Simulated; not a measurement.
A set of 12 reactions (ligand exchange), with CCSD(T)/CBS values in kJ/mol:

```tsv
reaction	ΔE
`B[Si]1(O)CN1` + `N[SiH](F)F` → `BN[SiH](F)F` + `O[SiH]1CN1`	-160.7
`CC(C)N(C)[SiH2]Cl` + `[NH2][AlH2]` → `[AlH2][NH][SiH2]Cl` + `CNC(C)C`	-3.5
`[SiH3]C1O[SiH2]O1` + `[OH][SnH2][OH]` → `[OH][SnH2][O][SiH3]` + `C1O[SiH2]O1`	-128.2
`[CH3][SnH]([CH3])[SiH3]` + `[GeH3][SeH]` → `[SiH3][Se][GeH3]` + `[CH3][SnH2][CH3]`	-38.4
`[NH2][GeH2][SiH2]O` + `[NH2][GaH][OH]` → `[NH2][GaH][O][SiH2]O` + `[NH2][GeH3]`	-122.9
`BCOC(F)F` + `N[SiH](F)F` → `BN[SiH](F)F` + `COC(F)F`	-136.7
`[F][GeH2][SH]` + HCl → `[F][GeH2][Cl]` + H₂S	-23.3
`B[CH](Cl)[Zn][F]` + `N[SiH]([SiH3])S` → `BN[SiH]([SiH3])S` + `[F][Zn][CH2]Cl`	-98.1
`CB(N)[SiH3]` + `CN[SiH2]O` → `CN([SiH3])[SiH2]O` + `CBN`	-69.5
`[SiH3]CN[SiH2]Cl` + `[NH2][Al]([NH2])[F]` → `[NH2][Al]([F])[NH][SiH3]` + `CN[SiH2]Cl`	-71.6
`[BH2][GaH][F]` + `C=C[SiH2]N` → `BN[SiH2]C=C` + `[F][GaH2]`	-153.4
`C[CH](Cl)[SnH3]` + `N=C=O` → `O=C=[N][SnH3]` + `CCCl`	-75.6
```

Gas-phase electronic energies from the program, PBE0-D4/def2-TZVP geometries. CBS: MP2 limit from def2 TZ/QZ plus the TZ coupled-cluster correction, frozen cores. This one scheme is used for every species. Functionals use def2-TZVPP. Elements past krypton have def2 core potentials. For Ga, Ge, Se, Sn outer-core shells are correlated without core-valence functions, which leaves a few kJ/mol of doubt a bond. Scalar relativity is left out up to krypton. One conformer a species, not always the lowest.

(1) Give the mean, mean absolute and largest difference (level minus CCSD(T)/CBS, kJ/mol) for: PBE-D4, ωB97X-V, B2PLYP, PBE, r2SCAN, HF/def2-TZVPP, MP2/def2-TZVPP, CCSD(T)/def2-TZVPP, HF/def2-QZVPP, MP2/def2-QZVPP, SCS-MP2/def2-QZVPP, HF/CBS(def2), MP2/CBS(def2), CCSD/CBS(def2). (Best estimate.)

The largest T1 diagnostic in the set is 0.018, for `N=C=O` (customary mark 0.02).

CCSD(T)/CBS is a level of theory with its own doubt, and the functionals carry their triple-zeta basis error, so these figures describe this set and don't rank the functionals.

## Answers

(1) The calculation gave: 
| level | mean | mean absolute | largest |
| --- | --- | --- | --- |
| PBE-D4 | 9.7 | 9.9 | 26.1 |
| ωB97X-V | -0.4 | 2.3 | -5.7 |
| B2PLYP | -3.0 | 3.3 | -7.7 |
| PBE | 9.1 | 9.7 | 27.0 |
| r2SCAN | 1.8 | 3.3 | 7.2 |
| HF/def2-TZVPP | -15.0 | 15.0 | -36.1 |
| MP2/def2-TZVPP | -3.9 | 4.3 | -9.7 |
| CCSD(T)/def2-TZVPP | -1.5 | 1.7 | -4.6 |
| HF/def2-QZVPP | -15.8 | 15.8 | -38.6 |
| MP2/def2-QZVPP | -3.3 | 3.8 | -8.4 |
| SCS-MP2/def2-QZVPP | -5.4 | 5.4 | -11.7 |
| HF/CBS(def2) | -15.9 | 15.9 | -39.0 |
| MP2/CBS(def2) | -2.3 | 3.1 | -8.0 |
| CCSD/CBS(def2) | -1.5 | 2.1 | -4.5 |

Wall times of runs on species here (2 to 19 atoms): PBE-D4/def2-TZVPP single point (46 runs), 0.2 to 7 s each on 2 to 4 threads, plus one NVIDIA H100 GPU for 3 of the runs; wB97X-V/def2-TZVPP single point (46 runs), 0.45 to 18 s each on 2 to 4 threads, plus one NVIDIA H100 GPU for 3 of the runs; PBE0-D4/def2-TZVP relaxation (46 runs), 0.6 s to 1.9 min each on 2 to 4 threads, plus one NVIDIA H100 GPU for 4 of the runs; PBE0-D4/def2-TZVP vibrational analysis (35 runs), 1.5 s to 5.3 min each on 2 to 4 threads, plus one NVIDIA H100 GPU for one of the runs. They ran on various AMD EPYC, Arm Neoverse and Intel Xeon processors (where recorded). Some hosts and some GPUs were shared, so the times are rough. The program was a development build.
